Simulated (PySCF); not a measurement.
PySCF input file for Zn(Et) (C₂H₅Zn), SMILES C[CH2][Zn+], charge +1, ωB97X/def2-TZVPD. The structure is a stationary point at B3LYP-D3(BJ)/def2-SVP. The multiplicity is an assumed one; other spin states were not compared. The isomer is the one that the SMILES or the coordinates give; other isomers of the formula were not compared.

```python
import numpy as np
from pyscf import gto, scf, dft, lo
from pyscf.data import radii
from pyscf.prop.polarizability import rks as pol

mol = gto.M(
    atom='''
    Zn   -0.07778719    0.91630538   -0.00000000
    C     0.67695570   -1.01535796   -0.00000000
    C    -0.39826331   -2.06077762   -0.00000000
    H     1.29172812   -0.95266891    0.91019820
    H     1.29172812   -0.95266892   -0.91019819
    H    -1.02790875   -2.04563644   -0.90043681
    H    -1.02790875   -2.04563644    0.90043682
    H     0.13382271   -3.03573735   -0.00000000
    ''',
    basis='def2-TZVPD',
    charge=1,
    spin=0,
    symmetry=True,
    max_memory=1600,
    verbose=4,
)
mf = dft.RKS(mol, xc='wb97x').density_fit(auxbasis='def2-universal-jkfit')
mf.grids.level = 3
mf.conv_tol = 1e-10
mf.max_cycle = 100
mf.kernel()
mf.analyze()

# [left out here: the lines that compute and print the populations, bond orders and multipoles]
```

It prints:

```
PySCF version 2.14.0

[INPUT] verbose = 4
[INPUT] num. atoms = 8
[INPUT] num. electrons = 46
[INPUT] charge = 1
[INPUT] spin (= nelec alpha-beta = 2S) = 0
[INPUT] symmetry True subgroup None
[INPUT] Mole.unit = angstrom
[INPUT] Symbol           X                Y                Z      unit          X                Y                Z       unit  Magmom
[INPUT]  1 Zn    -0.077787190000   0.916305380000   0.000000000000 AA   -0.146996485100   1.731566214666   0.000000000000 Bohr   0.0
[INPUT]  2 C      0.676955700000  -1.015357960000   0.000000000000 AA    1.279260871463  -1.918748462797   0.000000000000 Bohr   0.0
[INPUT]  3 C     -0.398263310000  -2.060777620000   0.000000000000 AA   -0.752608581363  -3.894305305433   0.000000000000 Bohr   0.0
[INPUT]  4 H      1.291728120000  -0.952668910000   0.910198200000 AA    2.441012374199  -1.800283327288   1.720025317072 Bohr   0.0
[INPUT]  5 H      1.291728120000  -0.952668920000  -0.910198190000 AA    2.441012374199  -1.800283346185  -1.720025298175 Bohr   0.0
[INPUT]  6 H     -1.027908750000  -2.045636440000  -0.900436810000 AA   -1.942466018544  -3.865692622030  -1.701578963377 Bohr   0.0
[INPUT]  7 H     -1.027908750000  -2.045636440000   0.900436820000 AA   -1.942466018544  -3.865692622030   1.701578982274 Bohr   0.0
[INPUT]  8 H      0.133822710000  -3.035737350000   0.000000000000 AA    0.252888271147  -5.736712177613   0.000000000000 Bohr   0.0

nuclear repulsion = 141.057607191632
point group symmetry = Cs
symmetry origin: [ 3.61862453e-09 -5.62897152e-09  8.04138774e-10]
symmetry axis x: [ 1.00000000e+00 -9.62687829e-10  4.34445670e-10]
symmetry axis y: [-9.62687829e-10 -1.00000000e+00  2.86133710e-10]
symmetry axis z: [-4.34445670e-10  2.86133717e-10  1.00000000e+00]
num. orbitals of irrep A' = 109
num. orbitals of irrep A" = 61
number of shells = 68
number of NR pGTOs = 257
number of NR cGTOs = 170
basis = def2-TZVPD
ecp = {}


[settings echo left out]
init E= -1858.34622896025
[...]
MO #114 (A" #40), energy= 2.17935811322397 occ= 0
MO #115 (A' #75), energy= 2.18668982807439 occ= 0
MO #116 (A' #76), energy= 2.24001690020581 occ= 0
MO #117 (A' #77), energy= 2.2965024067031 occ= 0
MO #118 (A' #78), energy= 2.30575094524948 occ= 0
MO #119 (A" #41), energy= 2.36168511040409 occ= 0
MO #120 (A' #79), energy= 2.39491242637442 occ= 0
MO #121 (A" #42), energy= 2.41268568505525 occ= 0
MO #122 (A' #80), energy= 2.42315271658526 occ= 0
MO #123 (A' #81), energy= 2.45726081000902 occ= 0
MO #124 (A" #43), energy= 2.4971667657575 occ= 0
MO #125 (A" #44), energy= 2.51020476989347 occ= 0
MO #126 (A" #45), energy= 2.58471879154603 occ= 0
MO #127 (A' #82), energy= 2.59632175066288 occ= 0
MO #128 (A" #46), energy= 2.63329499724298 occ= 0
MO #129 (A' #83), energy= 2.63498505417848 occ= 0
MO #130 (A' #84), energy= 2.73712374431271 occ= 0
MO #131 (A' #85), energy= 2.85550693004048 occ= 0
MO #132 (A' #86), energy= 2.92638255747296 occ= 0
MO #133 (A" #47), energy= 2.98707858054889 occ= 0
MO #134 (A" #48), energy= 3.04879047843323 occ= 0
MO #135 (A' #87), energy= 3.06992594674586 occ= 0
MO #136 (A" #49), energy= 3.07634305965075 occ= 0
MO #137 (A' #88), energy= 3.1127022345975 occ= 0
MO #138 (A' #89), energy= 3.15216997808949 occ= 0
MO #139 (A' #90), energy= 3.22206839631517 occ= 0
MO #140 (A" #50), energy= 3.33823112811591 occ= 0
MO #141 (A' #91), energy= 3.34713704967693 occ= 0
MO #142 (A" #51), energy= 3.35732043346497 occ= 0
MO #143 (A" #52), energy= 3.40427826965046 occ= 0
MO #144 (A' #92), energy= 3.49704183335779 occ= 0
MO #145 (A" #53), energy= 3.65800740297356 occ= 0
MO #146 (A' #93), energy= 3.69448693659904 occ= 0
MO #147 (A' #94), energy= 3.88496715775606 occ= 0
MO #148 (A' #95), energy= 3.94205761422264 occ= 0
MO #149 (A" #54), energy= 3.95340989051951 occ= 0
MO #150 (A' #96), energy= 4.01043866795919 occ= 0
MO #151 (A" #55), energy= 4.27611908700376 occ= 0
MO #152 (A' #97), energy= 4.28633590167217 occ= 0
MO #153 (A" #56), energy= 4.36888340132856 occ= 0
MO #154 (A' #98), energy= 4.4039115941139 occ= 0
MO #155 (A' #99), energy= 4.57605322596365 occ= 0
MO #156 (A' #100), energy= 4.6808396316246 occ= 0
MO #157 (A" #57), energy= 4.69009668470751 occ= 0
MO #158 (A' #101), energy= 4.75505512551248 occ= 0
MO #159 (A" #58), energy= 4.77427799214244 occ= 0
MO #160 (A' #102), energy= 4.84201414986028 occ= 0
MO #161 (A' #103), energy= 4.94211337033124 occ= 0
MO #162 (A' #104), energy= 6.36530991867663 occ= 0
MO #163 (A" #59), energy= 6.36535634393156 occ= 0
MO #164 (A" #60), energy= 6.36906907306879 occ= 0
MO #165 (A' #105), energy= 6.37005164791264 occ= 0
MO #166 (A" #61), energy= 6.3818434049207 occ= 0
MO #167 (A' #106), energy= 6.38634423148686 occ= 0
MO #168 (A' #107), energy= 6.44416672421068 occ= 0
MO #169 (A' #108), energy= 22.1760732991768 occ= 0
MO #170 (A' #109), energy= 22.3273164345654 occ= 0
 ** Mulliken pop on meta-lowdin orthogonal AOs  **
 ** Mulliken pop  **
pop of  0 Zn 1s           1.99998
pop of  0 Zn 2s           1.99974
pop of  0 Zn 3s           1.99930
pop of  0 Zn 4s           1.11796
pop of  0 Zn 5s           0.01717
pop of  0 Zn 6s           0.00130
pop of  0 Zn 2px          1.99997
pop of  0 Zn 2py          1.99997
pop of  0 Zn 2pz          1.99997
pop of  0 Zn 3px          1.99991
pop of  0 Zn 3py          1.99989
pop of  0 Zn 3pz          1.99992
pop of  0 Zn 4px          0.00152
pop of  0 Zn 4py          0.00814
pop of  0 Zn 4pz          0.00082
pop of  0 Zn 5px          0.00094
pop of  0 Zn 5py          0.00127
pop of  0 Zn 5pz          0.00105
pop of  0 Zn 6px          0.00012
pop of  0 Zn 6py          0.00008
pop of  0 Zn 6pz          0.00015
pop of  0 Zn 7px          0.00005
pop of  0 Zn 7py          0.00022
pop of  0 Zn 7pz          0.00002
pop of  0 Zn 3dxy         1.99128
pop of  0 Zn 3dyz         1.99809
pop of  0 Zn 3dz^2        1.99362
pop of  0 Zn 3dxz         1.99885
pop of  0 Zn 3dx2-y2      1.98923
pop of  0 Zn 4dxy         0.00025
pop of  0 Zn 4dyz         0.00024
pop of  0 Zn 4dz^2        0.00020
pop of  0 Zn 4dxz         0.00024
pop of  0 Zn 4dx2-y2      0.00026
pop of  0 Zn 5dxy         0.00087
pop of  0 Zn 5dyz         0.00089
pop of  0 Zn 5dz^2        0.00086
pop of  0 Zn 5dxz         0.00087
pop of  0 Zn 5dx2-y2      0.00086
pop of  0 Zn 6dxy         0.00020
pop of  0 Zn 6dyz         0.00026
pop of  0 Zn 6dz^2        0.00005
pop of  0 Zn 6dxz         0.00004
pop of  0 Zn 6dx2-y2      0.00018
pop of  0 Zn 4f-3         0.00001
pop of  0 Zn 4f-2         0.00001
pop of  0 Zn 4f-1         0.00001
pop of  0 Zn 4f+0         0.00000
pop of  0 Zn 4f+1         0.00000
pop of  0 Zn 4f+2         0.00001
pop of  0 Zn 4f+3         0.00001
pop of  1 C 1s            1.99992
pop of  1 C 2s            1.10669
pop of  1 C 3s            0.00167
pop of  1 C 4s            0.00108
pop of  1 C 5s            0.00105
pop of  1 C 6s            0.00084
pop of  1 C 2px           1.08047
pop of  1 C 2py           0.92473
pop of  1 C 2pz           1.17034
pop of  1 C 3px           0.00171
pop of  1 C 3py           0.00202
pop of  1 C 3pz           0.00144
pop of  1 C 4px           0.00028
pop of  1 C 4py           0.00055
pop of  1 C 4pz           0.00019
pop of  1 C 3dxy          0.00187
pop of  1 C 3dyz          0.00060
pop of  1 C 3dz^2         0.00191
pop of  1 C 3dxz          0.00151
pop of  1 C 3dx2-y2       0.00188
pop of  1 C 4dxy          0.00033
pop of  1 C 4dyz          0.00029
pop of  1 C 4dz^2         0.00027
pop of  1 C 4dxz          0.00068
pop of  1 C 4dx2-y2       0.00072
pop of  1 C 5dxy          0.00005
pop of  1 C 5dyz          0.00014
pop of  1 C 5dz^2         0.00022
pop of  1 C 5dxz          0.00041
pop of  1 C 5dx2-y2       0.00022
pop of  1 C 4f-3          0.00015
pop of  1 C 4f-2          0.00007
pop of  1 C 4f-1          0.00004
pop of  1 C 4f+0          0.00001
pop of  1 C 4f+1          0.00113
pop of  1 C 4f+2          0.00007
pop of  1 C 4f+3          0.00025
pop of  2 C 1s            1.99991
pop of  2 C 2s            1.01859
pop of  2 C 3s            0.00190
pop of  2 C 4s            0.00099
pop of  2 C 5s            0.00018
pop of  2 C 6s            0.00030
pop of  2 C 2px           1.07974
pop of  2 C 2py           1.05711
pop of  2 C 2pz           1.15577
pop of  2 C 3px           0.00202
pop of  2 C 3py           0.00119
pop of  2 C 3pz           0.00192
pop of  2 C 4px           0.00028
pop of  2 C 4py           0.00031
pop of  2 C 4pz           0.00014
pop of  2 C 3dxy          0.00183
pop of  2 C 3dyz          0.00020
pop of  2 C 3dz^2         0.00159
pop of  2 C 3dxz          0.00122
pop of  2 C 3dx2-y2       0.00024
pop of  2 C 4dxy          0.00024
pop of  2 C 4dyz          0.00023
pop of  2 C 4dz^2         0.00023
pop of  2 C 4dxz          0.00070
pop of  2 C 4dx2-y2       0.00034
pop of  2 C 5dxy          0.00027
pop of  2 C 5dyz          0.00002
pop of  2 C 5dz^2         0.00033
pop of  2 C 5dxz          0.00021
pop of  2 C 5dx2-y2       0.00062
pop of  2 C 4f-3          0.00007
pop of  2 C 4f-2          0.00002
pop of  2 C 4f-1          0.00004
pop of  2 C 4f+0          0.00001
pop of  2 C 4f+1          0.00129
pop of  2 C 4f+2          0.00004
pop of  2 C 4f+3          0.00059
pop of  3 H 1s            0.83362
pop of  3 H 2s            0.00352
pop of  3 H 3s            0.00278
pop of  3 H 2px           0.00084
pop of  3 H 2py           0.00028
pop of  3 H 2pz           0.00095
pop of  3 H 3px           0.00051
pop of  3 H 3py           0.00034
pop of  3 H 3pz           0.00051
pop of  4 H 1s            0.83362
pop of  4 H 2s            0.00352
pop of  4 H 3s            0.00278
pop of  4 H 2px           0.00084
pop of  4 H 2py           0.00028
pop of  4 H 2pz           0.00095
pop of  4 H 3px           0.00051
pop of  4 H 3py           0.00034
pop of  4 H 3pz           0.00051
pop of  5 H 1s            0.85047
pop of  5 H 2s            0.00366
pop of  5 H 3s            0.00236
pop of  5 H 2px           0.00072
pop of  5 H 2py           0.00018
pop of  5 H 2pz           0.00081
pop of  5 H 3px           0.00053
pop of  5 H 3py           0.00041
pop of  5 H 3pz           0.00033
pop of  6 H 1s            0.85047
pop of  6 H 2s            0.00366
pop of  6 H 3s            0.00236
pop of  6 H 2px           0.00072
pop of  6 H 2py           0.00018
pop of  6 H 2pz           0.00081
pop of  6 H 3px           0.00053
pop of  6 H 3py           0.00041
pop of  6 H 3pz           0.00033
pop of  7 H 1s            0.82140
pop of  7 H 2s            0.00402
pop of  7 H 3s            0.00240
pop of  7 H 2px           0.00025
pop of  7 H 2py           0.00118
pop of  7 H 2pz           0.00015
pop of  7 H 3px           0.00079
pop of  7 H 3py           0.00015
pop of  7 H 3pz           0.00070
 [note: PySCF takes these on meta-Lowdin orbitals]
 ** Mulliken atomic charges  **
charge of    0Zn =      0.87317
charge of    1C =     -0.30578
charge of    2C =     -0.33067
charge of    3H =      0.15664
charge of    4H =      0.15664
charge of    5H =      0.14052
charge of    6H =      0.14052
charge of    7H =      0.16895

WARN: System has nonzero charge 1; the dipole moment is origin-dependent.
Location of origin: [0. 0. 0.]

Dipole moment(X, Y, Z, Debye): -0.01152,  1.39552,  0.00000
Mulliken charges [ 0.5631 -0.2033 -1.1453  0.4002  0.4002  0.3393  0.3393  0.3065] spin [0. 0. 0. 0. 0. 0. 0. 0.]
lowdin charges [ 1.1272 -0.3114 -0.1954  0.0488  0.0488  0.0854  0.0854  0.1111] spin [0. 0. 0. 0. 0. 0. 0. 0.]
meta_lowdin charges [ 0.8732 -0.3058 -0.3307  0.1566  0.1566  0.1405  0.1405  0.169 ] spin [0. 0. 0. 0. 0. 0. 0. 0.]
IAO charges [ 0.9331 -0.4246 -0.425   0.1867  0.1867  0.1713  0.1713  0.2005] spin [0. 0. 0. 0. 0. 0. 0. 0.]
bond order Zn1-C2: Mayer 0.538, Wiberg (Lowdin) 0.910
bond order Zn1-C3: Mayer 0.323, Wiberg (Lowdin) 0.214
bond order C2-C3: Mayer 0.794, Wiberg (Lowdin) 1.584
bond order Zn1-H4: Mayer 0.045, Wiberg (Lowdin) 0.135
bond order C2-H4: Mayer 0.846, Wiberg (Lowdin) 0.917
bond order C3-H4: Mayer 0.008, Wiberg (Lowdin) 0.169
bond order Zn1-H5: Mayer 0.045, Wiberg (Lowdin) 0.135
bond order C2-H5: Mayer 0.846, Wiberg (Lowdin) 0.917
bond order C3-H5: Mayer 0.008, Wiberg (Lowdin) 0.169
bond order H4-H5: Mayer 0.027, Wiberg (Lowdin) 0.112
bond order C2-H6: Mayer -0.018, Wiberg (Lowdin) 0.183
bond order C3-H6: Mayer 0.918, Wiberg (Lowdin) 0.866
bond order C2-H7: Mayer -0.018, Wiberg (Lowdin) 0.183
bond order C3-H7: Mayer 0.918, Wiberg (Lowdin) 0.866
bond order H6-H7: Mayer 0.039, Wiberg (Lowdin) 0.106
bond order C2-H8: Mayer -0.006, Wiberg (Lowdin) 0.192
bond order C3-H8: Mayer 0.930, Wiberg (Lowdin) 0.829
bond order H6-H8: Mayer 0.051, Wiberg (Lowdin) 0.103
bond order H7-H8: Mayer 0.051, Wiberg (Lowdin) 0.103
dipole / D [-0.0115  1.3955  0.    ] traceless quadrupole (Buckingham) / D A [[-4.4434 -1.9945  0.    ]
 [-1.9945 10.1023 -0.    ]
 [ 0.     -0.     -5.6588]]
ESP charges [ 0.9407 -0.9498  0.0679  0.3218  0.3218  0.0596  0.0596  0.1785]
Isotropic polarizability 54.2429805245
Polarizability anisotropy 45.2798611341
```

Self-consistency was reached. The polarizabilities are in bohr³. The printed anisotropy is formed from the diagonal elements alone (41.18, 84.34, 37.20) and leaves out the xy element of −7.01, so it depends on the axes and is below the rotationally invariant value. With this diffuse basis, the plain Mulliken charges and the Mayer and Löwdin-based values are strongly basis-dependent.

Cost: very roughly 50 core-seconds.
